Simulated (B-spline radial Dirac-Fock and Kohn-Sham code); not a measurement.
## Electron momentum distribution of Bh⁹⁷⁺: Compton profiles

System: the Bh⁹⁷⁺ ion, configuration [He] 2s2 2p6 (predicted ground configuration).

The run's input, task.json:

```json
{"items": [{
  "Z": 107,
  "q": 97,
  "cfg": [[1, 0, 2], [2, 0, 2], [2, 1, 6]],
  "A": 270,
  "rrms": 5.9733,
  "do": ["scatter"],
  "s": [0.0, 0.1, 0.12, 0.15, 0.18, 0.22, 0.26, 0.32, 0.39, 0.48, 0.58, 0.71, 0.86, 1.05, 1.28, 1.56, 1.9, 2.31, 2.82, 3.44, 4.19, 5.1, 6.21],
  "pz": [0, 0.1, 0.2, 0.3, 0.4, 0.5, 0.6, 0.8, 1.0, 1.2, 1.4, 1.6, 1.8, 2.0, 2.5, 3.0, 4.0, 5.0, 7.0, 10.0, 15.0, 20.0, 30.0, 40.0, 60.0, 100.0],
  "hv_scatter": [1000, 8047.8, 10000, 17479.3, 100000, 200000, 500000, 1000000]
}]}
```

Launch: `python xray_run.py task.json out`

The computed values come from an atomic code on a B-spline grid: the impulse approximation on Dirac-Fock densities. pz is in atomic units of momentum; subshell profiles are per electron, for a selection of subshells; open shells are spread over both j values by their weights.

```
 pz   J total  J 1s1/2   J 2s1/2   J 2p3/2
  0    0.1216  0.00570    0.0205    0.0125
1.8    0.1213  0.00569    0.0204    0.0125
  2    0.1213  0.00569    0.0204    0.0125
2.5    0.1211  0.00569    0.0203    0.0125
  3    0.1209  0.00569    0.0202    0.0125
  4    0.1204  0.00568    0.0200    0.0125
  5    0.1197  0.00567    0.0196    0.0125
  7    0.1179  0.00565    0.0188    0.0124
 10    0.1140  0.00560    0.0172    0.0123
 15    0.1049  0.00548    0.0138    0.0119
 20   0.09314  0.00532    0.0103    0.0110
 30   0.06702  0.00490   0.00465   0.00818
 40   0.04480  0.00440   0.00178   0.00522
 60   0.02003  0.00333  0.000506   0.00171
100  0.006122  0.00169  0.000411  0.000183
```

J(0) = 0.1216. The 2p3/2 subshell gives the largest part, 41 %.

Mean momentum ⟨p⟩ by subshell (a.u.): 1s1/2 156, 2s1/2 55.7, 2p1/2 70.9, 2p3/2 50.4.
